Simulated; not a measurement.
The gradient vanishes at this geometry of C2H9ClSi2 (drawn as C[SiH2][Si@@H](C)Cl).

```xyz
14

C      2.4157    -0.8220     0.3212
Si     1.0550     0.4844     0.3636
Si    -1.0501    -0.4196    -0.1775
C     -2.4198     0.8574    -0.3195
Cl    -0.8502    -1.4013    -2.0186
H      2.4620    -1.2954    -0.6695
H      2.2285    -1.6069     1.0673
H      3.3941    -0.3693     0.5355
H      0.9638     1.1069     1.7278
H      1.3528     1.5872    -0.6092
H     -1.4487    -1.4784     0.8067
H     -3.3645     0.3792    -0.6145
H     -2.5703     1.3538     0.6515
H     -2.1683     1.6242    -1.0650
```
Charge 0, spin multiplicity 1.

Question: Minimum or saddle, according to PBE/def2-TZVP, restricted?

Answer: Minimum. Vibrational wavenumbers (cm⁻¹): 42, 78, 127, 155, 163, 175, 213, 376, 430, 499, 574, 625 (the lowest ones).
